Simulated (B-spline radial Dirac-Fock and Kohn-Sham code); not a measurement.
**Electron momentum distribution of Ds⁹⁸⁺: Compton profiles**

System: the Ds⁹⁸⁺ ion, 1s2 2s2 2p6 3s2 (predicted ground configuration).

Model: the impulse approximation on Dirac-Fock densities. Program: a B-spline atomic structure program. pz is in atomic units of momentum; subshell profiles are per electron, for a selection of subshells; open shells are spread over both j values by their weights.

```tsv
pz	J total	J 1s1/2	J 2s1/2	J 3s1/2
0	0.1968	0.00539	0.0196	0.0401
0.8	0.1963	0.00539	0.0196	0.0399
1	0.1960	0.00539	0.0195	0.0398
1.2	0.1957	0.00539	0.0195	0.0397
1.4	0.1954	0.00539	0.0195	0.0395
1.6	0.1949	0.00539	0.0195	0.0393
1.8	0.1945	0.00539	0.0195	0.0391
2	0.1939	0.00539	0.0194	0.0388
2.5	0.1924	0.00538	0.0194	0.0381
3	0.1905	0.00538	0.0193	0.0373
4	0.1859	0.00538	0.0191	0.0352
5	0.1804	0.00537	0.0188	0.0328
7	0.1674	0.00535	0.0181	0.0271
10	0.1462	0.00530	0.0166	0.0182
15	0.1172	0.00520	0.0136	0.00769
20	0.09910	0.00506	0.0104	0.00394
30	0.07373	0.00469	0.00500	0.00336
40	0.04972	0.00425	0.00203	0.00203
60	0.02143	0.00328	0.000508	0.000286
100	0.006736	0.00175	0.000406	0.000106
```

J(0) = 0.1968. The 3s1/2 subshell gives the largest part, 41 %.

Mean momentum ⟨p⟩ by subshell (a.u.): 1s1/2 167, 2s1/2 59.8, 2p1/2 75.8, 2p3/2 52.1, 3s1/2 30.4.

Values without a named source are computed, but for edge energies of neutral atoms, which are taken from tables.
